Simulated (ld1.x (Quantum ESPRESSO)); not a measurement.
# Logarithmic derivatives: O (Z = 8), ultrasoft

oxygen (O), ultrasoft, made with ld1.x (Quantum ESPRESSO) 7.5 (LDA (PZ), scalar-relativistic). Core [He], reference 2s2 2p3.5 (charge +0.5). Waves: 2s (bound): rcut 0.65, rcutus 0.75 bohr; 2s channel at -1.9 Ry: rcut 0.65, rcutus 0.75 bohr; 2p (bound): rcut 1.55, rcutus 1.85 bohr; 2p channel at 1.1 Ry: rcut 1.55, rcutus 1.85 bohr. Local part: all-electron potential smoothed inside 1.20 bohr (lloc = -1). Core correction: none. Augmentation charge: PSQ, inside the norm-conserving radii.

The phase is arctan(r·u′/u) with u = r·R(r), unwrapped; energies in Ry, scanned from -4 to 5 Ry. A pole is an energy at which the radial function vanishes at the test radius. The pseudo phase is shifted by a multiple of π to meet the all-electron one at the reference energy, and phase errors are pseudo minus all-electron; the curves can meet again beyond the range given. Levels narrower than the energy grid can be missing from the lists of poles.

```tsv
channel	radius (bohr)	reference energy (Ry)	poles, all-electron	poles, pseudo	unbroken range about the reference energy with phases within 0.05 rad	phase error 1 Ry above the reference energy (rad)
s	1.99	-2.29	-1.82	-1.82	the whole range	-0.000
p	1.99	-1.21	-0.70	-0.70, 4.93	below 2.1	-0.003
```

Phases in the p channel:

```csv
E (Ry),all-electron,pseudo
-4.00,1.286,1.279
-3.76,1.272,1.266
-3.52,1.257,1.250
-3.28,1.238,1.231
-3.04,1.215,1.208
-2.80,1.186,1.178
-2.56,1.147,1.139
-2.32,1.090,1.082
-2.08,1.000,0.991
-1.84,0.830,0.820
-1.60,0.423,0.413
-1.36,-0.515,-0.517
-1.12,-1.201,-1.202
-0.88,-1.466,-1.468
-0.64,-1.595,-1.598
-0.40,-1.676,-1.678
-0.16,-1.735,-1.737
0.08,-1.784,-1.786
0.32,-1.829,-1.831
0.56,-1.875,-1.876
0.80,-1.924,-1.924
1.04,-1.979,-1.979
1.28,-2.046,-2.046
1.52,-2.130,-2.132
1.76,-2.240,-2.249
2.00,-2.391,-2.418
2.24,-2.603,-2.674
2.48,-2.895,-3.044
2.72,-3.250,-3.484
2.96,-3.596,-3.861
3.20,-3.872,-4.122
3.44,-4.069,-4.295
3.68,-4.208,-4.414
3.92,-4.309,-4.500
4.16,-4.384,-4.566
4.40,-4.442,-4.620
4.64,-4.488,-4.665
4.88,-4.526,-4.704
```

Cost: the calculation behind this took 1.9 s of wall time on one thread (processor not recorded).
